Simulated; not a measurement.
Gas-phase electronic energies from the program, PBE0-D4/def2-TZVP geometries. CCSD(T)/CBS is the MP2 limit (def2-TZVPP, def2-QZVPP) plus CCSD(T) − MP2 in def2-TZVPP, frozen cores. This one scheme is used for every species. DFT in def2-TZVPP. B3LYP here is the variant with VWN-RPA as its local correlation; programs differ in this. HSE06 is defined as in plane-wave codes. Scalar relativity is left out up to krypton. Each species was taken in one conformer, which may not be the lowest.

Reaction (silylene loss): `[SiH3][O][Zn][SH]` → `[OH][Zn][SH]` + `[SiH2]`

(1) Is it downhill or uphill in electronic energy at CCSD(T)/CBS, and by how much? (Best estimate.)

(2) What do these levels give: r2SCAN-D4, PBE0-D4, B3LYP-D4, HSE06-D4, B2PLYP, BLYP, B3LYP, CCSD(T)/def2-SVP, MP2/def2-TZVPP, SCS-MP2/def2-TZVPP, CCSD(T)/def2-TZVPP, MP2/def2-QZVPP? (Best estimate.)

Largest T1 diagnostic among the species: 0.016.

## Answers

(1) The program gave: Uphill: ΔE = +344.1 kJ/mol.

(2) The program gave: r2SCAN-D4 360.3, PBE0-D4 346.2, B3LYP-D4 338.8, HSE06-D4 345.9, B2PLYP 342.7, BLYP 309.6, B3LYP 329.0, CCSD(T)/def2-SVP 341.5, MP2/def2-TZVPP 360.1, SCS-MP2/def2-TZVPP 353.1, CCSD(T)/def2-TZVPP 339.7, MP2/def2-QZVPP 363.4 kJ/mol.

From BLYP to BHLYP (50 % exact exchange), in def2-TZVPP and without D4, ΔE moves by +41.1 kJ/mol. Leaving LDA and LC-ωPBE aside and taking each functional with its dispersion term where it has one, the values, not all of them listed here, spread over 44.1 kJ/mol, from BLYP-D4 to r2SCAN0-D4. LDA lies +32.6 kJ/mol from PBE without D4.

Wall-clock times of runs on species here (3 to 8 atoms): CCSD(T)/def2-SVP single point, 0.15 s on 2 threads; PBE0-D4/def2-TZVPP single point (3 runs), 0.25 to 2.1 s each on 2 to 4 threads; B3LYP-D4/def2-TZVPP single point (3 runs), 0.3 to 3.3 s each on 2 to 4 threads; PBE0-D4/def2-TZVP vibrational analysis (3 runs), 0.9 to 55 s each on 2 to 4 threads. They ran on AMD EPYC 7R13 or Intel Xeon 6975P-C (where recorded). Some hosts were shared, and the program was a development build.
